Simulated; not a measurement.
CH8AlBOSi, SMILES `CO[SiH2][BH][AlH2]`, relaxed with RKS PBE-D4/def2-SVP from a rough embedded geometry. The force threshold is 0.03 eV/Å; the program also tests the step.

Charge 0, multiplicity 1.

Start:

```xyz
13

C     0.357   -2.435    0.302
O    -0.076   -1.816   -0.837
Si    0.391   -0.152   -0.812
B    -0.885    0.945    0.069
Al   -0.634    2.950    0.308
H     0.033   -3.450    0.370
H     1.471   -2.392    0.415
H    -0.108   -1.886    1.216
H     1.783    0.022   -0.242
H     0.478    0.330   -2.235
H    -1.801    0.386    0.650
H    -1.652    3.840    1.107
H     0.643    3.658   -0.312
```

```
         step  energy (eV)  largest force (eV/Å)  largest move (Å)
            1  -18342.8875                 1.976             0.000
            2  -18343.2458                 0.845             0.153
            3  -18343.3138                 0.583             0.092
            4  -18343.3340                 0.382             0.059
            5  -18343.3514                 0.086             0.112
 6 (rejected)  -18343.3139                 0.437             0.128
            7  -18343.3568                 0.028             0.062
            8  -18343.3620                 0.059             0.099
            9  -18343.3730                 0.145             0.150
           10  -18343.3894                 0.343             0.195
           11  -18343.4227                 0.454             0.197
           12  -18343.4504                 0.637             0.196
           13  -18343.5051                 0.414             0.200
           14  -18343.5385                 0.315             0.200
           15  -18343.5520                 0.259             0.193
           16  -18343.5580                 0.182             0.114
           17  -18343.5616                 0.268             0.154
           18  -18343.5718                 0.147             0.045
           19  -18343.5763                 0.110             0.113
           20  -18343.5781                 0.092             0.080
           21  -18343.5797                 0.067             0.051
           22  -18343.5808                 0.058             0.025
           23  -18343.5810                 0.073             0.094
           24  -18343.5823                 0.035             0.051
25 (rejected)  -18343.5823                 0.030             0.039
           26  -18343.5827                 0.026             0.019
           27  -18343.5829                 0.034             0.031
28 (rejected)  -18343.5827                 0.037             0.064
           29  -18343.5832                 0.012             0.031
```

End:

```xyz
13

C     0.259   -2.576    0.293
O     0.048   -1.791   -0.861
Si    0.379   -0.135   -0.908
B    -0.511    1.033    0.455
Al   -0.666    3.129    0.285
H    -0.132   -3.597    0.103
H     1.342   -2.667    0.548
H    -0.267   -2.170    1.190
H     1.860    0.128   -0.650
H     0.089    0.256   -2.331
H    -0.933    0.492    1.469
H    -1.987    3.790   -0.355
H     0.518    4.109    0.760
```

Hardware: 4 threads of an Arm Neoverse V1 on a shared host. Wall time 44 s, peak host memory 0.19 GiB.
